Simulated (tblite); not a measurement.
Compound: C₆H₅ClNO (doublet state).
Z-matrix (Å and degrees, GFN2-xTB geometry), rows numbered from 1:
```
C 
O   1  1.4092
C   2  1.3423  1  119.03
C   3  1.3821  2  118.68  1  -179.85
C   4  1.3600  3  122.48  2   179.95
Cl  5  1.7103  4  123.10  3   180.00
N   5  1.3280  4  120.15  3    -0.04
C   7  1.3151  5  119.48  4     0.06
C   8  1.3809  7  124.08  5    -0.04
H   1  1.0944  2  111.46  3   -61.65
H   1  1.0944  2  111.45  3    61.24
H   1  1.0884  2  105.44  3   179.79
H   8  1.0817  7  115.07  5   179.99
H   9  1.0784  3  121.92  2     0.10
```

All values are computed: GFN2-xTB (tblite) harmonic vibrations without scaling, gas phase. Errors from tens to a few hundred cm⁻¹ against measured bands are possible. One conformer, not necessarily the lowest. Open shells enter through the occupations alone, without spin polarisation, and single modes of such species can be off by tens of per cent.

Harmonic wavenumbers (cm⁻¹): 86.8, 160.6, 189.2, 204.7, 250.0, 287.9, 389.3, 417.5, 444.8, 543.1, 556.7, 642.6, 699.5, 803.9, 847.6, 877.7, 967.0, 1071.1, 1119.5, 1119.5, 1140.2, 1165.4, 1261.7, 1293.3, 1367.3, 1395.4, 1413.7, 1467.9, 1473.4, 1476.0, 1579.6, 2942.9, 2953.2, 3036.4, 3062.6, 3097.0.

A = 3539, B = 807.8, C = 660.5 MHz; mass 142.006 u (most abundant isotopes); point group Cs, symmetry number 1; spin multiplicity 2.

Q: What is the zero-point energy?

A: ½Σν̃ = 20902 cm⁻¹ = 250.05 kJ/mol.

Q: What is S at 400 K and 1 bar for an ideal gas of classical rigid rotors and harmonic oscillators?

A: Translation 176.77, rotation 127.18, vibration 114.93, spin (R ln 2) 5.76: S = 424.6 J/(mol K).

Q: And Cp and H(400 K) − H(0)?

A: Cp = 164.57 J/(mol K), of which vibrations give 131.31 (their classical limit is 36 R = 299.3); H(400 K) − H(0) = 39.20 kJ/mol without the zero-point energy, 25.90 from vibrations.

Q: Blend soft modes into free rotors: weight 1/[1 + (100 cm⁻¹/ν̃)⁴] for the oscillator and the rest for a rotor with moment μB/(μ + B), μ = h/(8π²ν), B = 10⁻⁴⁴ kg m². What vibrational entropy results?

A: 111.86 J/(mol K) in place of 114.93, which changes −T·S at 400 K by +1.22 kJ/mol.

Q: What must be added to the electronic energy to get the Gibbs energy at 400 K and 1 bar?

A: ZPE + [H(400 K) − H(0)] − T·S = 250.05 + 39.20 − 169.86 = 119.39 kJ/mol.

Q: Which modes carry the vibrational entropy at 400 K?

A: 86.8 cm⁻¹: 18.03; 160.6 cm⁻¹: 12.99; 189.2 cm⁻¹: 11.67; 204.7 cm⁻¹: 11.05; 250.0 cm⁻¹: 9.47; 287.9 cm⁻¹: 8.39 J/(mol K); the other 30 give 43.33 together.

Hindered rotation and anharmonicity are outside this model. Other conformers, if any are populated, would add a mixing term that is left out.

The GFN2-xTB harmonic vibrations run behind this (14 atoms in its input) took 0.78 s of wall time on one thread of Arm Neoverse N1. The host was shared, so the time is rough.
